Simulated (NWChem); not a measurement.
```
         SMILES          formula  geometry optimised at
-  ------------  ---------------  ---------------------
A  [OH][Sn][Cl]  SnHOCl, singlet          PBE0/def2-SVP
B  [Cl][Pb][OH]  PbHOCl, singlet    PBE-D3(BJ)/def2-SVP
C    C#CC=C=CCl           C5H3Cl    PBE-D3(BJ)/def2-SVP
D       Cl[Si]I   SiICl, singlet          PBE0/def2-SVP
```

**Question.** Rank by dipole moment, lowest first, as NWChem gives it at OLYP/def2-SVP; def2 core potentials past Kr. Flexible species stand in one conformer each, which need not be the lowest.

**Answer.** D (0.68 D), C (1.22 D), A (1.61 D), B (5.08 D)
